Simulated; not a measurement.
Reactions of `C[CH](O)[GaH2]`.

Calculated with an electronic-structure code (gas phase, PBE0-D4/def2-TZVP geometries, no zero-point term in ΔE). CCSD(T)/CBS adds triple-zeta CCSD(T) − MP2 to the extrapolated MP2 energy (def2 sets, frozen cores). This one scheme is used for every species, atoms too. DFT in def2-TZVPP. No spin–orbit coupling; open shells (•) take unrestricted orbitals. Spin–orbit coupling would lower the free atoms: a little for C, O; clearly for Ga. def2 core potentials past Kr. For Ga, Sn outer-core shells are correlated without core-valence functions, so the limit isn't a true one: a few kJ/mol of doubt a bond, and 10 to 20 or more in all where bonds break to atoms. Scalar relativity is left out up to krypton. One conformer a species, not always the lowest. Close contacts that the SMILES don't draw, and that count in the energies: Ga···O 2.32 Å in `C[CH](O)[GaH2]`; Ga···S 2.53 Å in `S[PH][GaH2]`.

```csv
reaction,CCSD(T)/CBS(def2) (kJ/mol)
`C[CH](O)[GaH2]` → 2 C• + Ga• + 7 H• + O•,3727
`C[CH](O)[GaH2]` + H₂S → `CC(O)S` + `[GaH3]`,22
`C[CH](O)[GaH2]` + `C=N` → `C=[N][GaH2]` + ethanol,-57
`C[CH](O)[GaH2]` + `[CH3][SnH3]` → `[CH3][SnH2][GaH2]` + ethanol,-82
`C[CH](O)[GaH2]` + `PS` → `S[PH][GaH2]` + ethanol,?
`C[CH](O)[GaH2]` + CH₄ → `[CH3][GaH2]` + ethanol,?
```

**Question.** Fill in the missing values. (Estimate.)

**Answer.** The program gave: `C[CH](O)[GaH2]` + `PS` → `S[PH][GaH2]` + ethanol: -92.8 kJ/mol; `C[CH](O)[GaH2]` + CH₄ → `[CH3][GaH2]` + ethanol: -11.5 kJ/mol.

Largest T1 diagnostic: 0.017, for `C=[N][GaH2]`.

Wall times of runs on species here (3 to 11 atoms): PBE0-D4/def2-TZVPP single point (13 runs), 0.25 to 6 s each on 2 threads; PBE0-D4/def2-TZVP vibrational analysis (13 runs), 1.7 s to 4.2 min each on 2 threads, plus one NVIDIA H100 GPU for one of the runs. They ran on various AMD EPYC, Arm Neoverse and Intel Xeon processors (where recorded). Some hosts and some GPUs were shared, and the program was a development build.
